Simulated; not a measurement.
A set of 12 reactions (substitution), with CCSD(T)/CBS values in kJ/mol:

```
                                                                            reaction     ΔE
                        `C[SiH](N)N` + `NB(O)O[SiH3]` → `COB(N)O[SiH3]` + `N[SiH2]N`  101.1
                                             `CCCCN` + `CC(C)N` → `CCCCNC(C)C` + NH₃   -5.8
                                 `F[CH2][SnH2][SH]` + CH₃NH₂ → `CNCF` + `[SH][SnH3]`  -12.1
      `C/C(F)=C(/C)F` + `[Cl][Al]([Cl])[SeH]` → `C[Se][Al]([Cl])[Cl]` + `C/C(F)=C\F`   34.1
                                                   `OC(Cl)Cl` + HI → `OC(Cl)I` + HCl  -11.0
             `C[O][Ge]([F])([F])[F]` + `P[SeH]` → `C[Se]P` + `[OH][Ge]([F])([F])[F]`  -55.1
`[CH3][Ge]([CH3])([CH3])[C]#N` + `[SiH3]SS` → `CSS[SiH3]` + `[CH3][GeH]([CH3])[C]#N`   33.4
                                              `CCCCN` + `C[SeH]` → `C[Se]CN` + `CCC`  -10.0
                                                      `BOCCS` + NH₃ → `BOCN` + CH₃SH   19.1
                                                     `OC#CCO` + NH₃ → `NC#CCO` + H₂O  -43.1
                                     `[GeH3][CH2]CBr` + H–F → `FCBr` + `[CH3][GeH3]`   58.5
                                        `CO[CH2][AlH2]` + CH₃SH → `COCSC` + `[AlH3]`    7.1
```

Calculated with an electronic-structure code (gas phase, PBE0-D4/def2-TZVP geometries, no zero-point term in ΔE). CCSD(T)/CBS adds triple-zeta CCSD(T) − MP2 to the extrapolated MP2 energy (def2 sets, frozen cores). This one scheme is used for every species. Double bonds are as drawn, so ΔE can hold a change between cis and trans. Functionals use def2-TZVPP. B3LYP here is the variant with VWN-RPA as its local correlation; programs differ in this. def2 core potentials past Kr. For Br, Ge, I, Se, Sn outer-core shells are correlated without core-valence functions, which leaves a few kJ/mol of doubt a bond. Scalar relativity is left out up to krypton. One conformer a species, not always the lowest.

Q: Give the mean, mean absolute and largest difference (level minus CCSD(T)/CBS, kJ/mol) for: PBE-D4, r2SCAN-D4, PBE0-D4, B3LYP-D4, ωB97X-V, ωB97M-V, B2PLYP, PBE, PBE0, MP2/def2-TZVPP, SCS-MP2/def2-TZVPP, CCSD/def2-TZVPP, HF/def2-QZVPP, MP2/def2-QZVPP. (An estimate is asked.)

A: Computed: 
```tsv
level	mean	mean absolute	largest
PBE-D4	-4.1	5.3	-18.2
r2SCAN-D4	-2.8	5.3	-20.5
PBE0-D4	-2.3	4.1	-12.8
B3LYP-D4	-3.4	5.5	-19.5
ωB97X-V	-1.6	6.5	-19.7
ωB97M-V	-0.7	4.6	-16.6
B2PLYP	-2.1	5.3	-18.0
PBE	-3.7	6.9	-24.4
PBE0	-2.0	6.0	-18.4
MP2/def2-TZVPP	-0.7	2.8	-7.3
SCS-MP2/def2-TZVPP	-1.1	2.6	-4.9
CCSD/def2-TZVPP	0.6	4.3	-8.0
HF/def2-QZVPP	-0.9	11.7	-30.0
MP2/def2-QZVPP	-0.6	3.3	8.5
```

The largest T1 diagnostic in the set is 0.013, for `BOCN` (customary mark 0.02).

CCSD(T)/CBS is a level of theory with its own doubt, and the functionals carry their triple-zeta basis error, so these figures describe this set and don't rank the functionals.

Wall times of runs on species here (2 to 25 atoms): PBE-D4/def2-TZVPP single point (44 runs), 0.2 to 17 s each on 2 to 4 threads, plus one NVIDIA H100 GPU for 2 of the runs; r2SCAN-D4/def2-TZVPP single point (44 runs), 0.45 to 21 s each on 2 to 4 threads, plus one NVIDIA H100 GPU for 2 of the runs; wB97M-V/def2-TZVPP single point (44 runs), 0.55 to 36 s each on 2 to 4 threads, plus one NVIDIA H100 GPU for 2 of the runs; PBE0-D4/def2-TZVP vibrational analysis (38 runs), 0.8 s to 6 min each on 2 to 4 threads, plus one NVIDIA H100 GPU for one of the runs. They ran on various AMD EPYC, Arm Neoverse and Intel Xeon processors (where recorded). Some hosts and some GPUs were shared, so the times are rough. The program was a development build.
